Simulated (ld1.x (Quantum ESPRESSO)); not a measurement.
# Ac ultrasoft: all-electron and pseudo phase curves

ld1.x (Quantum ESPRESSO) 7.5 input, shortened:

```
&input
   title='Ac', zed=89., rel=1, dft='PZ', iswitch=3,
   config='[Rn] 5f0 6d0 7s0 7p0'
 /
 &inputp
   pseudotype=3, tm=.true., lloc=-1, rcloc=3.20,
   nlcc=.true., rcore=2.40
 /
8
7S  1  0   0.00   0.00  3.20  3.45  0.0
7S  1  0   0.00  -1.10  3.20  3.45  0.0
6P  2  1   6.00   0.00  2.70  3.50  0.0
7P  3  1   0.00   0.00  2.70  3.50  0.0
6D  3  2   0.00   0.00  4.20  4.50  0.0
6D  3  2   0.00  -0.80  4.20  4.50  0.0
5F  4  3   0.00   0.00  2.10  2.50  0.0
5F  4  3   0.00  -0.95  2.10  2.50  0.0
 &test
   configts(1)='5f0 6p6 6d0 7s0 7p0'
 /
```

The phase is arctan(r·u′/u) with u = r·R(r), unwrapped; energies in Ry, scanned from -5 to 5 Ry. A pole is an energy at which the radial function vanishes at the test radius. The pseudo phase is shifted by a multiple of π to meet the all-electron one at the reference energy, and phase errors are pseudo minus all-electron; the curves can meet again beyond the range given. Levels narrower than the energy grid can be missing from the lists of poles. Where the grid stepped over a known ghost or core level, its pole and its step of π were put in at the level’s energy.

```csv
channel,radius (bohr),reference energy (Ry),"poles, all-electron","poles, pseudo",unbroken range about the reference energy with phases within 0.05 rad,phase error 1 Ry above the reference energy (rad)
s,4.92,-1.51,"-4.59, -1.30, 1.23, 4.92","-1.30, 1.35, 4.62",-4.6 to -0.2,+0.005
p,4.92,-1.10,"-0.62, 2.12","-0.21, 1.42, 4.14",not even at the reference energy,+0.135
d,4.92,-1.55,"-1.49, 0.50, 3.52","-1.47, -1.33, -0.32, 4.77",-1.6 to -1.4,-2.371
f,4.92,-1.56,"-1.54, 0.02, 2.30","-1.54, -0.07, 1.55, 4.80",below -0.7,-0.075
```

A Bessel basis up to 400 Ry misses an occupied level by 0.33 Ry, so cutoffs and ghosts were not judged. Its overlap operator is not positive definite in a basis up to 400 Ry (lowest eigenvalue d -1.74), so the file is unfit for use: the generalised eigenproblem breaks down once the basis is large enough, and its test numbers describe a broken file.

Phases in the f channel:

```csv
E (Ry),all-electron,pseudo
-5.00,1.471,1.471
-4.48,1.464,1.464
-3.96,1.456,1.456
-3.44,1.445,1.445
-2.92,1.430,1.430
-2.40,1.408,1.408
-1.88,1.366,1.366
-1.36,-1.817,-1.817
-0.84,-2.147,-2.150
-0.32,-4.480,-4.518
0.20,-4.779,-4.844
0.72,-5.041,-6.811
1.24,-7.386,-7.778
1.76,-7.761,-7.893
2.28,-7.851,-8.012
2.80,-7.918,-8.778
3.32,-8.035,-10.765
3.84,-9.486,-10.912
4.36,-10.829,-10.966
4.88,-10.935,-11.000
```

The calculation behind this took 3.6 s of wall time on one thread (processor not recorded).
